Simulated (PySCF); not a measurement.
## Finite-field polarisability of S⁻ (sulfur, charge -1)

[Ne] 3s2 3p5, 2P determinant. Computed with PySCF 2.14 in def2-TZVPPD, with no relativity, point nucleus. Frozen: [Ne]. Energy changes in a uniform field (μhartree):

```json
{"axis": "x", "F (au)": "0.0024", "HF": "-96.479", "MP2": "-103.363", "CCSD": "-102.677", "CCSD(T)": "-104.775"}
{"axis": "x", "F (au)": "0.0048", "HF": "-386.014", "MP2": "-413.584", "CCSD": "-410.858", "CCSD(T)": "-419.260"}
{"axis": "y", "F (au)": "0.0021", "HF": "-99.369", "MP2": "-108.405", "CCSD": "-107.554", "CCSD(T)": "-110.730"}
{"axis": "y", "F (au)": "0.0042", "HF": "-397.692", "MP2": "-433.854", "CCSD": "-430.483", "CCSD(T)": "-443.199"}
```

By symmetry the remaining axis equals y.

Question: Derive α along x at CCSD(T) from the two fields.

Answer: With ΔE = −αF²/2 − γF⁴/24, α = −(16 ΔE(F) − ΔE(2F))/(6F²) = 36.38 bohr³.

Question: And the mean polarisability at each level?

Answer: The components xx, yy, zz at CCSD(T) are 36.38, 50.21, 50.21, the third axis being equal by symmetry to one of the two computed. Means: HF 41.20, MP2 44.73, CCSD 44.39, CCSD(T) 45.60 bohr³.

The polarisability of an anion needs two sets of diffuse s and p functions; this basis lacks them, so these values show the method and not the converged property.
